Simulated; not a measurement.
A set of 12 reactions (redistribution), with CCSD(T)/CBS values in kJ/mol:

```json
{"reaction": "`[OH][GeH]([PH2])[Br]` + `C1N[SiH2]1` → `[OH][GeH2][Br]` + `P[SiH]1CN1`", "ΔE": "6.6"}
{"reaction": "`CS[SiH](O)S` + `C[SiH2]S[SiH3]` → `O[SiH]([SiH3])S` + `C[SiH2]SSC`", "ΔE": "158.4"}
{"reaction": "`C[SiH2]B(F)F` + `[F][SbH][SH]` → `C[SiH2][SbH][SH]` + `FB(F)F`", "ΔE": "-151.9"}
{"reaction": "`C[S][GeH3]` + `C[O][SnH]([OH])[Cl]` → `C[S][GeH2][Cl]` + `C[O][SnH2][OH]`", "ΔE": "27.8"}
{"reaction": "`O[SiH](F)[SiH2]Br` + `C[O][SnH2][OH]` → `O[SiH](F)[SiH3]` + `C[O][SnH]([OH])[Br]`", "ΔE": "-28.7"}
{"reaction": "`[F][Ti]([Cl])([Cl])[Cl]` + `CC1=CC(C(F)(F)F)=[O+][Ti-]([F])([Cl])([Cl])[O]1` → `CC1=CC(C(F)(F)F)=[O+][Ti-]([Cl])([Cl])([Cl])[O]1` + `[F][Ti]([F])([Cl])[Cl]`", "ΔE": "0.2"}
{"reaction": "`COB(N)O[SiH3]` + `[OH][GaH][Cl]` → `NB(Cl)O[SiH3]` + `C[O][GaH][OH]`", "ΔE": "98.9"}
{"reaction": "`[CH3][Sn]([OH])([F])[Cl]` + `[Br][Cd][Br]` → `[OH][Sn]([F])([Cl])[Br]` + `[CH3][Cd][Br]`", "ΔE": "67.8"}
{"reaction": "`F[SiH2]C[SiH](F)F` + `F[SiH2]S[SiH2]Cl` → `F[SiH](F)S[SiH2]Cl` + `F[SiH2]C[SiH2]F`", "ΔE": "10.9"}
{"reaction": "`[OH][SnH]([Cl])[Cl]` + `COB[SiH3]` → `C[O][SnH]([OH])[Cl]` + `[SiH3]BCl`", "ΔE": "115.8"}
{"reaction": "`O[SiH](F)[SiH2]Br` + `O=C[O][GeH3]` → `O=C[SiH2]Br` + `O[SiH](F)[O][GeH3]`", "ΔE": "-84.6"}
{"reaction": "`C[Te][SiH2]O` + `CC[SiH2][SiH2]F` → `O[SiH2][SiH2][SiH2]F` + `CC[Te]C`", "ΔE": "78.1"}
```

Program: an electronic-structure code. Geometries: PBE0-D4/def2-TZVP. ΔE: electronic, gas phase. CCSD(T)/CBS adds triple-zeta CCSD(T) − MP2 to the extrapolated MP2 energy (def2 sets, frozen cores). This one scheme is used for every species. DFT in def2-TZVPP. B3LYP here is the variant with VWN-RPA as its local correlation; programs differ in this. def2 core potentials past Kr. For Br, Cd, Ga, Ge, Sb, Sn, Te, Ti outer-core shells are correlated without core-valence functions, which leaves a few kJ/mol of doubt a bond. Scalar relativity is left out up to krypton. One conformer a species, not always the lowest.

Question: Give the mean, mean absolute and largest difference (level minus CCSD(T)/CBS, kJ/mol) for: PBE-D4, r2SCAN-D4, PBE0-D4, B3LYP-D4, ωB97X-V, ωB97M-V, B3LYP, MP2/def2-TZVPP, SCS-MP2/def2-TZVPP, CCSD/def2-TZVPP, CCSD(T)/def2-TZVPP, HF/def2-QZVPP, HF/CBS(def2), MP2/CBS(def2). (Estimate.)

Answer: The calculation gave: 
```tsv
level	mean	mean absolute	largest
PBE-D4	0.9	9.2	39.0
r2SCAN-D4	1.7	4.6	19.9
PBE0-D4	1.7	5.8	27.8
B3LYP-D4	1.0	4.7	11.6
ωB97X-V	2.6	4.5	15.1
ωB97M-V	2.5	3.7	7.4
B3LYP	2.0	5.5	18.4
MP2/def2-TZVPP	-1.8	5.7	-18.5
SCS-MP2/def2-TZVPP	-1.4	3.8	8.5
CCSD/def2-TZVPP	-0.5	2.7	-9.0
CCSD(T)/def2-TZVPP	-1.3	2.4	-8.0
HF/def2-QZVPP	4.6	9.8	24.8
HF/CBS(def2)	4.7	9.8	24.7
MP2/CBS(def2)	-0.5	4.0	11.7
```

The largest T1 diagnostic in the set is 0.024, for `[F][Ti]([Cl])([Cl])[Cl]` (customary mark 0.02).

CCSD(T)/CBS is a level of theory with its own doubt, and the functionals carry their triple-zeta basis error, so these figures describe this set and don't rank the functionals.

Wall times of runs on species here (3 to 18 atoms): PBE-D4/def2-TZVPP single point (45 runs), 0.45 to 6 s each on 2 to 11 threads, plus one NVIDIA H100 GPU for 4 of the runs; r2SCAN-D4/def2-TZVPP single point (45 runs), 0.75 to 18 s each on 2 to 11 threads, plus one NVIDIA H100 GPU for 4 of the runs; B97M-V/def2-TZVPP single point (35 runs), 0.65 to 21 s each on 2 to 11 threads, plus one NVIDIA H100 GPU for 3 of the runs; CCSD(T)/def2-QZVPP single point (4 runs), 5.5 to 30 s each on 2 to 4 threads, plus one NVIDIA H100 GPU for 3 of the runs; PBE0-D4/def2-TZVP relaxation (45 runs), 2.3 s to 7.6 min each on 2 to 11 threads, plus one NVIDIA H100 GPU for 9 of the runs; PBE0-D4/def2-TZVP vibrational analysis (32 runs), 5.5 s to 5 min each on 2 to 4 threads, plus one NVIDIA H100 GPU for 2 of the runs. They ran on various AMD EPYC, Arm Neoverse and Intel Xeon processors (where recorded). Some hosts and some GPUs were shared with other jobs. The program was a development build.
